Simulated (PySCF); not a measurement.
# SiGeH2Cl3OF

SiGeH2Cl3OF is a molecule drawn to mimic a surface site (built as: Ge site whose three back bonds go to F, H, H; end group OSiCl3), neutral, singlet. The structure, one conformer, was relaxed in the gas phase by PBE0-D3(BJ)/def2-SVP. No frequency run checks that it is a minimum.

SMILES: [F][GeH2][O][Si](Cl)(Cl)Cl

```xyz
9

Ge   -1.443    0.874   -0.134
F    -0.628    2.402   -0.197
O    -0.238   -0.329   -0.635
Si    1.198   -0.871   -0.098
Cl    1.232   -2.903   -0.235
Cl    1.453   -0.327    1.860
Cl    2.719   -0.097   -1.207
H    -1.841    0.626    1.321
H    -2.526    0.865   -1.209
```
Atom numbers follow the order of the file, from 1.

Shieldings: GIAO PBE0/pcSseg-1. Shifts are against computed references at the same level: H TMS (σ 31.27 ppm), Si TMS (σ 352.0 ppm). Core levels by delta-SCF with SCAN, pcX-2 on the ionised atom and pcseg-1 elsewhere, spin-free X2C (2p3/2 is the spin-free 2p value less a third of a first-order spin-orbit splitting); from the vacuum level, for chosen atoms.

Problem. Give the NMR and core-level values of the distinct atoms.

Solution. 
| atoms | bonded to | σ (ppm) | δ (ppm) | core level (eV) |
| --- | --- | --- | --- | --- |
| Ge1 | 1 F + 1 O + 2 H | 1335.7 | - | - |
| F2 | 1 Ge | 350.3 | - | 1s 691.94 |
| O3 | 1 Ge + 1 Si | 200.9 | - | 1s 538.69 |
| Si4 | 3 Cl + 1 O | 365.4 | -13.5 | 2p3/2 109.87 |
| Cl5 | 1 Si | 793.6 | - | 2p3/2 206.62 |
| Cl6 | 1 Si | 795.3 | - | 2p3/2 206.63 |
| Cl7 | 1 Si | 784.6 | - | - |
| H8 | 1 Ge | 25.46 | 5.81 | - |
| H9 | 1 Ge | 25.66 | 5.60 | - |

Values are those of this one static structure; atoms that internal rotation interchanges would show their mean in an NMR spectrum.

Problem. By CAM-B3LYP/def2-SVPD (TDDFT singlets, Tamm-Dancoff triplets, ionisation by delta-SCF), where does absorption start, and what does vertical ionisation take?

Solution. The first singlet with intensity lies at 7.82 eV (f 0.008); what lies below it is dark. The lowest singlet lies at 7.67 eV (f 0.000), the strongest of the first 6 at 8.57 eV (f 0.056), the lowest triplet at 7.22 eV; vertical ionisation takes 11.68 eV.

Shieldings and excitations lack spin-orbit coupling, which matters at and next to atoms heavier than Zn.

Run times: 3 timed runs behind this (inputs of 9 atoms) needed 28 s to 5.7 min of wall time each, on one thread of Arm Neoverse V2. Of these: PBE0/pcSseg-1 NMR shielding, 28 s; TDDFT CAM-B3LYP/def2-SVPD, 5.7 min. This isn't a like-for-like benchmark. The hosts were shared with other jobs.
